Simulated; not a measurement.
All-electron atom: Cm4+ in [Rn] 5f5.75 6d0.25 (fractional occupations, a model configuration).

Method: Dirac Kohn-Sham, HCTH/407, spin-unpolarised, spherical densities, point nucleus; open shells fill j = l - 1/2 first; computed with a radial shooting solver on a logarithmic mesh with Libxc functionals.

Energy parts (hartree):
part                       energy
total                 -31379.2667
kinetic                39511.2886
electron-nucleus      -81841.7021
Hartree                11484.4143
exchange-correlation    -533.2675

Orbitals (lengths in bohr, moments of r in powers of bohr; r(max) is where P^2 peaks):
| orbital | occ. | eigenvalue (hartree) | r(max) |
|---|---|---|---|
| 1s1/2 | 2 | -4727.963 | 0.007488 |
| 2s1/2 | 2 | -899.4418 | 0.04539 |
| 2p1/2 | 2 | -868.3758 | 0.03200 |
| 2p3/2 | 4 | -694.0606 | 0.04148 |
| 3s1/2 | 2 | -231.5276 | 0.1284 |
| 3p1/2 | 2 | -217.4472 | 0.1186 |
| 3p3/2 | 4 | -176.8063 | 0.1373 |
| 3d3/2 | 4 | -154.9933 | 0.1052 |
| 3d5/2 | 6 | -146.9499 | 0.1101 |
| 4s1/2 | 2 | -61.75034 | 0.2852 |
| 4p1/2 | 2 | -55.33476 | 0.2808 |
| 4p3/2 | 4 | -44.49124 | 0.3166 |
| 4d3/2 | 4 | -34.42477 | 0.3035 |
| 4d5/2 | 6 | -32.45893 | 0.3136 |
| 4f5/2 | 6 | -19.18351 | 0.2637 |
| 4f7/2 | 8 | -18.65153 | 0.2681 |
| 5s1/2 | 2 | -15.28832 | 0.5854 |
| 5p1/2 | 2 | -12.71395 | 0.5997 |
| 5p3/2 | 4 | -10.00040 | 0.6722 |
| 5d3/2 | 4 | -6.24404 | 0.7171 |
| 5d5/2 | 6 | -5.83603 | 0.7400 |
| 5f5/2 | 5.75 | -1.77622 | 0.8948 |
| 5f7/2 | 0 | -1.71843 | 0.9112 |
| 6s1/2 | 2 | -3.52041 | 1.222 |
| 6p1/2 | 2 | -2.72893 | 1.319 |
| 6p3/2 | 4 | -2.23773 | 1.501 |
| 6d3/2 | 0.25 | -1.30393 | 1.870 |
| 6d5/2 | 0 | -1.25605 | 1.937 |

The highest occupied level is 6d3/2 at -35.482 eV. The configuration is held as typed, so some empty levels lie below it. The density falls to 0.001 e/bohr^3 at r = 3.34 bohr.

Time and hardware: the run behind this took 0.31 s of wall time on one thread of Arm Neoverse N1. The host was shared, so the time is rough.
